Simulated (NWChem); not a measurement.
CH3BO; SMILES of its parts B.[C-]#[O+]

```xyz
6

B      0.0000     0.0000    -1.3256
H     -0.2601    -1.1571    -1.6500
H     -0.8720     0.8038    -1.6500
H      1.1321     0.3533    -1.6500
O      0.0000     0.0000     1.3351
C      0.0000     0.0000     0.1865
```
Atoms are numbered in this order, from 1.

Coordinates come from a PBE-D3(BJ)/def2-SVP optimisation.

List the 4 lowest vertical singlet excitations from PBE/6-31+G* (spherical d), TDA (NWChem).


| state | energy (eV) | oscillator strength | leading excitation (squared amplitude) |
|---|---|---|---|
| S1 | 5.63 | 0.000 | HOMO → LUMO (0.48) |
| S2 | 5.97 | 0.014 | HOMO−1 → LUMO+1 (0.41) |
| S3 | 5.97 | 0.014 | HOMO → LUMO+1 (0.41) |
| S4 | 7.89 | 0.006 | HOMO−2 → LUMO (0.30) |
